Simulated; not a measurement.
Nd2+, configuration [Xe] 4f4. Method: Dirac Kohn-Sham, PBEsol, spin-unpolarised, spherical densities, point nucleus; open shells are shared between the two j in proportion to 2j + 1; speed of light set to 13703.6 atomic units (100 times the physical value, a model run); computed with a radial shooting solver on a logarithmic mesh with Libxc functionals.

Spin-orbit splittings of the eigenvalues, e(l+1/2) - e(l-1/2), with zeta = 2 splitting/(2l+1) and mean radii in bohr:

| shell | occ. | splitting (eV) | zeta (eV) | <r> j=l-1/2 | <r> j=l+1/2 |
|---|---|---|---|---|---|
| 2p | 6 | 0.04598 | 0.03066 | 0.09183 | 0.09183 |
| 3p | 6 | 0.009093 | 0.006062 | 0.2715 | 0.2715 |
| 3d | 10 | 0.002235 | 0.0008941 | 0.2425 | 0.2425 |
| 4p | 6 | 0.001961 | 0.001307 | 0.6581 | 0.6582 |
| 4d | 10 | 0.0003963 | 0.0001585 | 0.7063 | 0.7063 |
| 4f | 4 | 0.00004596 | 0.00001313 | 1.015 | 1.015 |
| 5p | 6 | 0.0002657 | 0.0001772 | 1.747 | 1.747 |

The run behind this took 0.16 s of wall time on one thread (processor not recorded).
